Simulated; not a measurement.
Q: The mean radii <r> (bohr) of the occupied orbitals of an atom or ion are listed with their occupations. All-electron calculation, Dirac Kohn-Sham, LB94 model potential, spin-unpolarised, spherical densities, finite nucleus; Fermi nuclear charge, rms radius of each element as measured or else 0.836 A^(1/3) + 0.57 fm. Program: a radial shooting solver on a logarithmic mesh with Libxc functionals.

| orbital | occ. | <r> |
|---|---|---|
| 1s1/2 | 2 | 0.01299 |
| 2s1/2 | 2 | 0.05307 |
| 2p1/2 | 2 | 0.04265 |
| 2p3/2 | 4 | 0.05295 |
| 3s1/2 | 1 | 0.1295 |

Name the element and its charge. Open shells, if any, fill j = l - 1/2 first.

A: Z = 95, americium, charge +84: Am84+ in [Ne] 3s1. The 1s radius gives Z: for a bare nucleus <r> = (2 gamma + 1)/(2Z) with gamma = sqrt(1 - (Z/c)^2), 0.01285 bohr for Z = 95, and screening makes it slightly larger (0.01299 here). The occupations add up to 11, and the charge is Z minus that.

Time and hardware: the run behind this took 0.03 s (wall time) on one thread (processor not recorded).
